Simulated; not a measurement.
Reactions of `C[O][Ge][NH2]`.

Gas-phase electronic energies from the program, PBE0-D4/def2-TZVP geometries. CCSD(T)/CBS adds triple-zeta CCSD(T) − MP2 to the extrapolated MP2 energy (def2 sets, frozen cores). This one scheme is used for every species. Functionals use def2-TZVPP. For Ge outer-core shells are correlated without core-valence functions, which leaves a few kJ/mol of doubt a bond. Scalar relativity is left out up to krypton. Each species was taken in one conformer, which may not be the lowest. Close contacts that the SMILES don't draw, and that count in the energies: S···B 2.15 Å in `CBCS`.

```json
{"reaction": "`C[O][Ge][NH2]` + `C[S][Al]([F])[Cl]` → `C[S][Ge][NH2]` + `C[O][Al]([F])[Cl]`", "PBE0-D4 (eV)": "-0.38", "B2PLYP (eV)": "-0.39", "PBE-D4 (eV)": "-0.35"}
{"reaction": "`C[O][Ge][NH2]` + `B[SiH2]O` → `B[SiH2]OC` + `[NH2][Ge][OH]`", "PBE0-D4 (eV)": "0.02", "B2PLYP (eV)": "0.02", "PBE-D4 (eV)": "0.03"}
{"reaction": "`C[O][Ge][NH2]` + `NC(O)O` → `[NH2][Ge][OH]` + `COC(N)O`", "PBE0-D4 (eV)": "-0.02", "B2PLYP (eV)": "-0.03", "PBE-D4 (eV)": "-0.01"}
{"reaction": "`C[O][Ge][NH2]` + `CBCS` → `[NH2][Ge][SH]` + `CBCOC`", "PBE0-D4 (eV)": "0.26", "B2PLYP (eV)": "0.26", "PBE-D4 (eV)": "0.32"}
{"reaction": "`C[O][Ge][NH2]` + `CSC(C)C` → `C[O][Ge][S]C` + `CC(C)N`", "PBE0-D4 (eV)": "-0.11", "B2PLYP (eV)": "-0.07", "PBE-D4 (eV)": "-0.13"}
{"reaction": "`C[O][Ge][NH2]` + H₂S → `C[O][Ge][SH]` + NH₃", "PBE0-D4 (eV)": "-0.36", "B2PLYP (eV)": "-0.27", "PBE-D4 (eV)": "-0.40"}
{"reaction": "`C[O][Ge][NH2]` + `FCS` → `C[O][Ge][F]` + `NCS`", "PBE0-D4 (eV)": "-0.66", "B2PLYP (eV)": "-0.69", "PBE-D4 (eV)": "-0.67"}
{"reaction": "`C[O][Ge][NH2]` + `CO[SiH](Cl)Cl` → `C[O][Ge][O]C` + `N[SiH](Cl)Cl`", "PBE0-D4 (eV)": "0.21", "B2PLYP (eV)": "0.21", "PBE-D4 (eV)": "0.17"}
{"reaction": "`C[O][Ge][NH2]` + H₂S → `[NH2][Ge][SH]` + CH₃OH", "PBE0-D4 (eV)": "-0.23", "B2PLYP (eV)": "-0.11", "PBE-D4 (eV)": "-0.20"}
{"reaction": "`C[O][Ge][NH2]` + `C[SiH](F)F` → `[NH2][Ge][F]` + `CO[SiH](C)F`", "PBE0-D4 (eV)": "0.04", "B2PLYP (eV)": "0.06", "PBE-D4 (eV)": "0.04"}
```

Task: Give the CCSD(T)/CBS values in the same order. (Best estimate.)

Result: The calculation gave: -0.38, 0.02, -0.03, 0.32, -0.02, -0.28, -0.69, 0.24, -0.13, 0.09 eV.

Largest T1 diagnostic: 0.015, for `C[O][Ge][F]`.

Wall-clock times of runs on species here (3 to 15 atoms): PBE-D4/def2-TZVPP single point (28 runs), 0.2 to 6 s each on 2 to 4 threads; PBE0-D4/def2-TZVPP single point (28 runs), 0.25 to 15 s each on 2 to 4 threads; PBE0-D4/def2-TZVP relaxation (28 runs), 0.6 s to 4.9 min each on 2 to 4 threads, plus one NVIDIA H100 GPU for one of the runs; CCSD(T)/def2-TZVPP single point (28 runs), 0.3 s to 17 min each on 2 to 4 threads, plus one NVIDIA H100 GPU for 3 of the runs; PBE0-D4/def2-TZVP vibrational analysis (25 runs), 2.9 s to 4.4 min each on 2 to 4 threads. They ran on various AMD EPYC, Arm Neoverse and Intel Xeon processors (where recorded). Some hosts and some GPUs were shared, and the program was a development build.
